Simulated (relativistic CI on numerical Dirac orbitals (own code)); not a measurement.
Electric-dipole transitions in Ds⁸⁸⁺

These numbers are calculated, not measured: Dirac-Coulomb-Breit CI, separate exchange-only KLI orbitals for each configuration, a model potential for QED, unscaled Slater integrals (own radial code, finite nucleus).

Configuration list (outside the closed core [Ne]): 3s²3p⁶3d⁴, 3s²3p⁵3d⁵, 3s²3p⁴3d⁶, 3s3p⁶3d⁵, 3p⁶3d⁶, 3s3p⁵3d⁶, 3s²3p⁶3d³4s, 3s²3p⁶3d³4p, 3s²3p⁴3d⁵4s, 3s²3p⁶3d³4d, 3s²3p⁵3d⁴4s, 3s²3p⁶3d³4f, 3s²3p⁴3d⁵4p, 3s²3p⁶3d²4s², 3s²3p⁵3d⁴4p, 3s²3p⁶3d²4s4p, 3s²3p⁶3d²4s4d, 3s²3p⁶3d³5s, 3s²3p⁶3d²4p², 3s²3p⁵3d³4s², 3s3p⁶3d⁴4s, 3s²3p⁶3d³5p, 3s²3p⁶3d²4p4d, 3s²3p⁵3d³4s4p, 3s²3p⁶3d³5d, 3s²3p⁶3d³5g, 3p⁶3d⁵4s. Levels of other configurations are missing.

| λ vac (nm) | Lower | Upper | A (s⁻¹) | gf | Branching (%) |
| --- | --- | --- | --- | --- | --- |
| 0.39072 | 3s²3p⁶3d⁴ ³H5 [10] | 3s²3p⁵3d⁵ ³F°4 [368] | 8.74e+13 | 1.80e+00 | 37.1 |
| 0.39104 | 3s²3p⁶3d⁴ ³G4 [14] | 3s²3p⁵3d⁵ ³D°3 [371] | 9.06e+13 | 1.45e+00 | 38.1 |
| 0.39112 | 3s²3p⁶3d⁴ ⁵D2 [6] | 3s²3p⁵3d⁵ ³D°3 [366] | 4.59e+13 | 7.37e-01 | 19.8 |
| 0.39140 | 3s²3p⁶3d⁴ ³F3 [12] | 3s²3p⁵3d⁵ ³F°2 [369] | 8.81e+13 | 1.01e+00 | 42.6 |
| 0.39161 | 3s²3p⁶3d⁴ ³H4 [8] | 3s²3p⁵3d⁵ ³D°3 [366] | 7.98e+13 | 1.28e+00 | 34.5 |
| 0.39227 | 3s²3p⁶3d⁴ ¹I6 [11] | 3s²3p⁵3d⁵ ³G°5 [367] | 1.52e+14 | 3.87e+00 | 64.6 |
| 0.39362 | 3s²3p⁶3d⁴ ⁵D1 [2] | 3s²3p⁵3d⁵ ³P°2 [349] | 5.71e+13 | 6.63e-01 | 28.5 |
| 0.39446 | 3s²3p⁶3d⁴ ¹G4 [3] | 3s²3p⁵3d⁵ ³D°3 [350] | 1.38e+14 | 2.25e+00 | 65.9 |
| 0.39639 | 3s²3p⁶3d⁴ ³F3 [5] | 3s²3p⁵3d⁵ ³D°3 [350] | 5.59e+13 | 9.23e-01 | 26.8 |
| 0.39695 | 3s²3p⁶3d⁴ ¹D2 [4] | 3s²3p⁵3d⁵ ³P°2 [349] | 7.74e+13 | 9.14e-01 | 38.7 |
| 0.39726 | 3s²3p⁶3d⁴ ³F4 [17] | 3s²3p⁵3d⁵ ³F°4 [368] | 8.68e+13 | 1.85e+00 | 36.9 |
| 0.39753 | 3s²3p⁶3d⁴ ³F3 [5] | 3s²3p⁵3d⁵ ³P°2 [349] | 6.54e+13 | 7.75e-01 | 32.7 |
| 0.39824 | 3s²3p⁶3d⁴ ³H4 [8] | 3s²3p⁵3d⁵ ³H°5 [359] | 3.58e+13 | 9.36e-01 | 35.7 |
| 0.39873 | 3s²3p⁶3d⁴ ³G4 [14] | 3s²3p⁵3d⁵ ³H°4 [363] | 7.15e+13 | 1.53e+00 | 72.2 |
| 0.39906 | 3s²3p⁶3d⁴ ³H5 [10] | 3s²3p⁵3d⁵ ³H°5 [359] | 5.02e+13 | 1.32e+00 | 50.1 |
| 0.39969 | 3s²3p⁶3d⁴ ³H5 [10] | 3s²3p⁵3d⁵ ³F°4 [357] | 4.23e+13 | 9.12e-01 | 43.0 |
| 0.39986 | 3s²3p⁶3d⁴ ¹I6 [11] | 3s²3p⁵3d⁵ ³H°6 [358] | 7.64e+13 | 2.38e+00 | 79.4 |
| 0.40045 | 3s²3p⁶3d⁴ ³H4 [8] | 3s²3p⁵3d⁵ ³D°3 [355] | 5.13e+13 | 8.63e-01 | 50.8 |
| 0.41032 | 3s²3p⁵3d⁵ ³H°6 [33] | 3s3p⁶3d⁵ ³G5 [380] | 8.94e+13 | 2.48e+00 | 44.7 |
| 0.41093 | 3s²3p⁵3d⁵ ³F°4 [18] | 3s3p⁶3d⁵ ³D3 [353] | 1.51e+14 | 2.68e+00 | 65.3 |
| 0.41162 | 3s²3p⁵3d⁵ ⁵F°5 [35] | 3s3p⁶3d⁵ ³F4 [376] | 1.29e+14 | 2.96e+00 | 62.2 |
| 0.41182 | 3s²3p⁵3d⁵ ³H°6 [33] | 3s3p⁶3d⁵ ³H6 [375] | 5.88e+13 | 1.94e+00 | 33.7 |
| 0.41208 | 3s²3p⁵3d⁵ ⁷P°4 [31] | 3s3p⁶3d⁵ ⁷S3 [373] | 1.38e+14 | 2.46e+00 | 62.7 |
| 0.41243 | 3s²3p⁵3d⁵ ³I°7 [36] | 3s3p⁶3d⁵ ³H6 [375] | 7.29e+13 | 2.42e+00 | 41.8 |
| 1.1613 | 3s²3p⁶3d⁴ ³H4 [8] | 3s²3p⁵3d⁵ ³G°3 [123] | 6.06e+12 | 8.58e-01 | 61.2 |
| 1.1649 | 3s²3p⁶3d⁴ ³F4 [17] | 3s²3p⁵3d⁵ ³D°3 [142] | 1.05e+13 | 1.49e+00 | 93.6 |
| 1.1655 | 3s²3p⁶3d⁴ ¹I6 [11] | 3s²3p⁵3d⁵ ¹H°5 [127] | 9.29e+12 | 2.08e+00 | 90.6 |
| 1.1658 | 3s²3p⁶3d⁴ ⁵D2 [6] | 3s²3p⁵3d⁵ ⁵P°1 [118] | 1.00e+13 | 6.13e-01 | 83.4 |
| 1.1669 | 3s²3p⁶3d⁴ ¹D2 [4] | 3s²3p⁵3d⁵ ³D°1 [68] | 1.03e+13 | 6.34e-01 | 95.6 |
| 1.1684 | 3s²3p⁶3d⁴ ³H6 [26] | 3s²3p⁵3d⁵ ³G°5 [182] | 1.07e+13 | 2.40e+00 | 89.3 |
| 1.1689 | 3s²3p⁶3d⁴ ³F3 [5] | 3s²3p⁵3d⁵ ³D°2 [69] | 9.77e+12 | 1.00e+00 | 95.4 |
| 1.1697 | 3s²3p⁵3d⁵ ³F°4 [18] | 3s²3p⁴3d⁶ ³F4 [140] | 6.55e+12 | 1.21e+00 | 64.5 |
| 1.1705 | 3s²3p⁶3d⁴ ¹G4 [3] | 3s²3p⁵3d⁵ ¹G°4 [64] | 1.03e+13 | 1.91e+00 | 89.5 |
| 1.1705 | 3s²3p⁶3d⁴ ⁵D1 [2] | 3s²3p⁵3d⁵ ³D°1 [60] | 1.07e+13 | 6.57e-01 | 98.5 |
| 1.1723 | 3s²3p⁶3d⁴ ³H5 [10] | 3s²3p⁵3d⁵ ³G°4 [121] | 8.46e+12 | 1.57e+00 | 81.6 |
| 1.1733 | 3s²3p⁶3d⁴ ¹G4 [3] | 3s²3p⁵3d⁵ ³F°3 [63] | 7.87e+12 | 1.14e+00 | 78.1 |
| 1.1757 | 3s²3p⁶3d⁴ ³F3 [5] | 3s²3p⁵3d⁵ ³F°3 [67] | 8.03e+12 | 1.16e+00 | 80.8 |
| 1.1786 | 3s²3p⁶3d⁴ ³P0 [1] | 3s²3p⁵3d⁵ ³D°1 [23] | 9.48e+12 | 5.93e-01 | 99.1 |
| 1.1810 | 3s²3p⁶3d⁴ ¹D2 [4] | 3s²3p⁵3d⁵ ³D°2 [66] | 8.69e+12 | 9.09e-01 | 83.4 |
| 1.1913 | 3s²3p⁵3d⁵ ³I°7 [36] | 3s²3p⁴3d⁶ ³I7 [201] | 6.68e+12 | 2.13e+00 | 82.6 |
| 1.1924 | 3s²3p⁶3d⁴ ³H5 [10] | 3s²3p⁵3d⁵ ³H°5 [111] | 7.30e+12 | 1.71e+00 | 82.5 |
| 1.1933 | 3s²3p⁶3d⁴ ³F4 [17] | 3s²3p⁵3d⁵ ³F°4 [136] | 7.61e+12 | 1.46e+00 | 82.7 |
| 1.1944 | 3s²3p⁶3d⁴ ¹I6 [11] | 3s²3p⁵3d⁵ ¹I°6 [112] | 7.98e+12 | 2.22e+00 | 93.1 |
| 1.2077 | 3s²3p⁶3d⁴ ¹G4 [3] | 3s²3p⁵3d⁵ ³G°5 [56] | 2.16e+12 | 5.19e-01 | 97.9 |
| 1.2151 | 3s²3p⁶3d⁴ ³F3 [5] | 3s²3p⁵3d⁵ ³G°4 [58] | 3.14e+12 | 6.25e-01 | 82.7 |

Terms are leading LS components. Brackets give the number of a level in order of energy, since labels repeat. The list gives strong lines, with weight on those to low levels, without lines whose two gauges differ by over a factor of 2.5, among the lowest 400 of 9888 levels, so that lines to higher ones, which can be the strongest, are missing. Levels whose partners in the same complex of configurations lie outside the list can be far off, and so can their lines. Rates are taken at the computed energies, electric ones in the length gauge.

At this charge energies of transitions that change n are usually good to better than 1 %, and those within a shell (Δn = 0) to a few per cent.

LS names give the leading component of a level, which can be under half, so a name can repeat, a term be missing and a line seem to break the LS rules.

Cost: the calculation behind this took 16 s on one thread (processor not recorded).
